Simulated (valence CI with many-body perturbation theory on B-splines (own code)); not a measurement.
# Th LXXXV in brief

Calculated by valence CI with perturbative core correlation (CI+MBPT): four valence electrons over a frozen Dirac-Fock core [He], radial functions for each j: 9 s, 9 p, 8 d, 6 f, 3 g, 1 h, with the one-electron correlation potential Σ1, the two-electron term Σ2, the three-electron term Σ3, Breit, model QED; selected CI, second order for the rest, scaled by the run's own slope (own B-spline code, finite nucleus).

No measured spectrum was set against this ion. As an estimate, large intervals hold to a few tenths of a per cent, small ones and those within an open d or f shell to about a per cent.

Levels are named by their leading jj configuration (3d3/2^4 stands for four electrons in 3d with j = 3/2), which in mixed levels can hold well under half, so a name can repeat and another be missing.

Rates and lifetimes use the calculated energies. Strong lines usually hold to 10 to 20 %, long lifetimes can be off by a factor of two.

**Question.** What is the ground level?

**Answer.** (2s^2 2p1/2^2) J=0, composition 68 % 2s2 2p2 3P + 32 % 2s2 2p2 1S.

**Question.** Where does the other parity begin?

**Answer.** At (2s 2p1/2^2 2p3/2) J=2, 4004 eV.

**Question.** Among levels below 18773 eV, which E1 lines absorb most strongly from the ground level?

**Answer.** to (2s^2 2p1/2 3d3/2) J=1 at 0.06858 nm, f = 0.995; to (2s 2p1/2^2 2p3/2) J=1 at 0.3010 nm, f = 0.386; to (2s 2p1/2^2 3p1/2) J=1 at 0.07172 nm, f = 0.291.

**Question.** Name the longest-lived excited levels whose lifetime is computed, and their main decay.

**Answer.** (2s^2 2p1/2 2p3/2) J=2 at 3597 eV lives 297 ps, mostly by E2 to (2s^2 2p1/2^2) J=0; (2s 2p1/2^2 2p3/2) J=2 at 4004 eV lives 17.6 ps, mostly by E1 to (2s^2 2p1/2 2p3/2) J=1; (2s^2 2p1/2 2p3/2) J=1 at 3580 eV lives 3.76 ps, mostly by M1 to (2s^2 2p1/2^2) J=0.

**Question.** What is the ionisation energy?

**Answer.** 29414 eV; NIST lists 29410 ± 200 eV (theoretical).

Run time: the run behind this took 18 s of wall time on one thread of Arm Neoverse V1. The host was shared, so the time is rough.
